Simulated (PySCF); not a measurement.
How methods differ on the excitation energy of Po

Po [Xe] 4f14 5d10 6s2 6p4 (3P) → Po [Xe] 4f14 5d10 6s2 6p3 6d1 (5D), as a difference of total energies. Calculation: PySCF 2.14, in aug-cc-pVTZ-PP with one added diffuse shell each of d, f type with ECP60MDF (6s5p5d3f, 67 functions); a scalar-relativistic core potential. Correlated levels: valence: 5s2 5p6 5d10 frozen. The calculations carry no spin-orbit coupling.

```csv
method,excitation energy (eV)
UHF,5.497
MP2 (valence),5.969
SCS-MP2 (valence),6.107
CCSD (valence),6.060
CCSD(T) (valence),6.081
```

Problem. How much does correlation contribute at CCSD(T) (valence)?

Solution. 6.081 − (5.497) = 0.584 eV, measured against UHF.

Spin-orbit coupling is strong in these open shells (close to jj coupling). The scalar numbers leave it out and a first-order estimate fails, so it can dominate the gap to the real levels.

The promoted electron is Rydberg-like, and one or two diffuse shells describe it only roughly, which tends to raise the upper state.
